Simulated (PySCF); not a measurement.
Ionisation energy of Rn⁶⁵⁺ by level of theory

Rn⁶⁵⁺ [Ar] 3d3 (4F) → Rn⁶⁶⁺ [Ar] 3d2 (3F), as a difference of total energies. All numbers are calculated (PySCF 2.14, scalar relativity by spin-free X2C-1e, in an even-tempered Gaussian basis (17 s from 19 bohr⁻², ratio 2.5; 13 p from 25 bohr⁻², ratio 2.5; 7 d from 25 bohr⁻², ratio 2.5; 4 f from 90 bohr⁻², ratio 2.7; 3 g from 130 bohr⁻², ratio 2.7)). Correlated levels: outer shells: [Ne] frozen; virtual orbitals above 40 to 60 times the deepest correlated orbital energy dropped. The calculations carry no spin-orbit coupling.

```
                method  ionisation energy (eV)
                   UHF                  7378.6
                   LDA                  7376.1
                   PBE                  7376.7
                  PBE0                  7377.6
                r2SCAN                  7379.7
                   M06                  7380.1
                 B97-3                  7377.8
    MP2 (outer shells)                  7378.6
SCS-MP2 (outer shells)                  7378.3
```

Spin-orbit coupling is strong in these open shells (close to jj coupling). The scalar numbers leave it out and a first-order estimate fails, so it can dominate the gap to the real levels.

Breit and QED terms and the two-electron picture change are absent.

For comparison: 7450 ± 30 eV (theoretical estimate listed by NIST; NIST Atomic Spectra Database, ionization energies).
